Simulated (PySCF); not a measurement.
Isomers of C7H6N2O.

All values: PBE0/pcSseg-1 (PySCF) at GFN2-xTB geometries, gas phase, one conformer each.

Task: Rank by the highest Hirshfeld charge on any atom, highest value first.
A. `[CH:1]#[C:2][c:3]1[cH:4][n:5][n:6][cH:7][c:8]1[O:9][CH3:10]` with C7–C8–O9–C10 0°
B. `[cH:1]1[cH:2][cH:3][n:4](-[c:5]2[n:6][cH:7][cH:8][o:9]2)[cH:10]1` with C3–N4–C5–N6 0°
C. `Nc1coc2cnccc12`
D. `c12ccncc1oc(c2)N`

Result: B (+0.185 e), D (+0.148 e), C (+0.133 e), A (+0.099 e).

Task: Rank by LUMO energy, lowest first.
A. `[N:1]#[C:2][c:3]1[n:4][o:5][cH:6][c:7]1[CH:8]1[CH2:9][CH2:10]1` with C6–C7–C8–C9 -36°
B. `[CH:1]#[C:2][c:3]1[n:4][n:5][c:6]([CH:7]2[CH2:8][CH2:9]2)[o:10]1` with N5–C6–C7–C8 -39°
C. `[cH:1]1[cH:2][cH:3][n:4](-[c:5]2[n:6][cH:7][cH:8][o:9]2)[cH:10]1` with C3–N4–C5–N6 0°
D. `[CH:1]#[C:2][c:3]1[cH:4][n:5][n:6][cH:7][c:8]1[O:9][CH3:10]` with C7–C8–O9–C10 0°
E. `[N:1]#[C:2][C@@:3]12[CH2:4][CH2:5][CH2:6][C@:7]1([C:8]#[N:9])[O:10]2` with C2–C3–C4–C5 167°, C3–C4–C5–C6 -31°, C4–C5–C6–C7 31°, C5–C6–C7–C8 -167°
F. `n1ccc2c(oc(N)c2)c1`

Result: D (-1.85 eV), A (-1.68 eV), B (-1.37 eV), E (-0.91 eV), C (-0.67 eV), F (-0.50 eV).

Task: Rank by the highest IAO charge on any atom, highest value first.
A. `[CH:1]#[C:2][c:3]1[n:4][n:5][c:6]([CH:7]2[CH2:8][CH2:9]2)[o:10]1` with N5–C6–C7–C8 -39°
B. `Nc1cc2ccncc2o1`
C. `c1nccc2c(coc12)N`
D. `[CH:1]#[C:2][c:3]1[cH:4][n:5][n:6][cH:7][c:8]1[O:9][CH3:10]` with C7–C8–O9–C10 0°
E. `[N:1]#[C:2][c:3]1[n:4][o:5][cH:6][c:7]1[CH:8]1[CH2:9][CH2:10]1` with C6–C7–C8–C9 -36°
F. `[cH:1]1[cH:2][cH:3][n:4](-[c:5]2[n:6][cH:7][cH:8][o:9]2)[cH:10]1` with C3–N4–C5–N6 0°

Result: F (+0.393 e), B (+0.319 e), A (+0.303 e), C (+0.270 e), D (+0.211 e), E (+0.185 e).

All values together:

```csv
SMILES,μ (D),HOMO (eV),LUMO (eV),lowest IAO charge (e),highest IAO charge (e),lowest Hirshfeld charge (e),highest Hirshfeld charge (e)
N#Cc1nocc1C1CC1,5.41,-7.76,-1.68,-0.281 (C),+0.185 (H),-0.190 (N),+0.089 (C)
Nc1cc2ccncc2o1,5.05,-6.14,-0.50,-0.504 (N),+0.319 (C),-0.184 (N),+0.148 (H)
C#Cc1nnc(C2CC2)o1,3.38,-7.24,-1.37,-0.274 (C),+0.303 (C),-0.145 (N),+0.141 (C)
c1ccn(-c2ncco2)c1,1.74,-6.55,-0.67,-0.353 (N),+0.393 (C),-0.205 (N),+0.185 (C)
C#Cc1cnncc1OC,4.57,-6.74,-1.85,-0.300 (O),+0.211 (C),-0.120 (N),+0.099 (H)
Nc1coc2cnccc12,4.18,-6.12,-0.98,-0.517 (N),+0.270 (H),-0.202 (N),+0.133 (H)
N#C[C@@]12CCC[C@]1(C#N)O2,6.34,-8.88,-0.91,-0.351 (O),+0.174 (C),-0.186 (N),+0.092 (C)
```

Conformers: `[N:1]#[C:2][c:3]1[n:4][o:5][cH:6][c:7]1[CH:8]1[CH2:9][CH2:10]1` with C6–C7–C8–C9 -36°; `[CH:1]#[C:2][c:3]1[n:4][n:5][c:6]([CH:7]2[CH2:8][CH2:9]2)[o:10]1` with N5–C6–C7–C8 -39°; `[cH:1]1[cH:2][cH:3][n:4](-[c:5]2[n:6][cH:7][cH:8][o:9]2)[cH:10]1` with C3–N4–C5–N6 0°; `[CH:1]#[C:2][c:3]1[cH:4][n:5][n:6][cH:7][c:8]1[O:9][CH3:10]` with C7–C8–O9–C10 0°; `[N:1]#[C:2][C@@:3]12[CH2:4][CH2:5][CH2:6][C@:7]1([C:8]#[N:9])[O:10]2` with C2–C3–C4–C5 167°, C3–C4–C5–C6 -31°, C4–C5–C6–C7 31°, C5–C6–C7–C8 -167°.

Cost: 7 timed runs behind this (PBE0/pcSseg-1 NMR shielding; inputs of 16 atoms) took 22 s to 1.9 min of wall time each (median 34 s), on one thread of various AMD EPYC, Arm Neoverse and Intel Xeon processors (where recorded). Some hosts were shared with other jobs.
